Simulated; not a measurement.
Reactions of `C=CC[SiH](F)Cl`.

Computed with an electronic-structure code on PBE0-D4/def2-TZVP structures; ΔE is electronic, products minus reactants. CCSD(T)/CBS is the MP2 limit (def2-TZVPP, def2-QZVPP) plus CCSD(T) − MP2 in def2-TZVPP, frozen cores. This one scheme is used for every species, atoms too. Functionals use def2-TZVPP. No spin–orbit coupling; open shells (•) take unrestricted orbitals. Spin–orbit coupling would lower the free atoms: a little for C, Cl, F, Si. For Ge outer-core shells are correlated without core-valence functions, so the limit isn't a true one: a few kJ/mol of doubt a bond, and 10 to 20 or more in all where bonds break to atoms. Scalar relativity is left out up to krypton. One conformer a species, not always the lowest.

```
                                                                  reaction  CCSD(T)/CBS(def2) (kJ/mol)
                       `C=CC[SiH](F)Cl` + CH₃NH₂ → `C=CNC` + `C[SiH](F)Cl`                           ?
`C=CC[SiH](F)Cl` + `[NH2][GeH2][Cl]` → `F[SiH](Cl)[NH][GeH2][Cl]` + `C=CC`                         -72
                           `C=CC[SiH](F)Cl` + H–F → `FC[SiH](F)Cl` + `C=C`                          95
                           `C=CC[SiH](F)Cl` → 3 C• + Cl• + F• + 6 H• + Si•                        4807
                             `C=CC[SiH](F)Cl` + H₂ → `C[SiH](F)Cl` + `C=C`                         -55
                              `C=CC[SiH](F)Cl` + H₂ → `C=CC` + `F[SiH2]Cl`                          -9
                               `C=CC[SiH](F)Cl` + H₂ → `C=CC[SiH2]F` + HCl                          92
                                    `C=CC[SiH](F)Cl` → `C=CCF` + `[SiH]Cl`                           ?
```

(1) Fill in the missing values. (An estimate is asked.)

Largest T1 diagnostic: 0.013, for `[SiH]Cl`.

Answers

(1) Computed: `C=CC[SiH](F)Cl` + CH₃NH₂ → `C=CNC` + `C[SiH](F)Cl`: -3.2 kJ/mol; `C=CC[SiH](F)Cl` → `C=CCF` + `[SiH]Cl`: +433.9 kJ/mol.

Wall-clock times of runs on species here (2 to 12 atoms): PBE0-D4/def2-TZVPP single point (16 runs), 0.05 to 4.6 s each on 2 to 4 threads, plus one NVIDIA H100 GPU for 2 of the runs; PBE0-D4/def2-TZVP vibrational analysis (13 runs), 0.15 s to 2.2 min each on 2 threads, plus one NVIDIA H100 GPU for one of the runs. They ran on AMD EPYC 7R13 or Arm Neoverse V1 (where recorded). Some hosts and some GPUs were shared with other jobs. The program was a development build.
